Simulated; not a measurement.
All-electron atom: Xe III in [Kr] 4d10 5s2 5p(up 3, down 1) (the NIST ground configuration). All-electron calculation, scalar-relativistic Kohn-Sham, r2SCAN, spin-polarised, spherical densities, finite nucleus; meta-GGA in the generalised Kohn-Sham scheme; Fermi nuclear charge, rms radius 4.7859 fm. Program: a radial shooting solver on a logarithmic mesh with Libxc functionals.

Radial electron density D(r) = 4 pi r^2 rho(r):

r (bohr),D(r) (e/bohr),spin D(r)
0.002502,9.621,-0.0000179
0.00331,14.75,-0.0000139
0.00438,21.97,0.0000163
0.005795,31.55,0.000123
0.007729,43.49,0.000450
0.01023,55.69,0.00129
0.01353,65.73,0.00332
0.01805,70.36,0.00797
0.02388,67.89,0.0170
0.0316,62.41,0.0319
0.04214,63.06,0.0514
0.05576,75.45,0.0629
0.07378,89.71,0.0487
0.09761,87.32,0.00947
0.1302,69.95,-0.0000156
0.1723,66.66,0.0745
0.2279,77.04,0.129
0.304,63.27,0.0328
0.4022,33.02,0.0345
0.5322,26.08,0.271
0.7098,29.66,0.190
0.9392,19.52,-0.0355
1.243,8.881,0.482
1.644,5.328,1.25
2.193,3.245,1.12
2.902,1.154,0.451
3.839,0.1899,0.0756
5.121,0.01108,0.00403
6.775,0.0002162,0.0000618

D(r) has 4 maxima, at r = 0.0186, 0.0825, 0.237, 0.677 bohr, and minima at 0.0362, 0.155, 0.491 bohr, inside which lie 1.98, 11.16, 28.91 electrons.

Cost: the calculation behind this took 0.24 s (wall time) on one thread (processor not recorded).
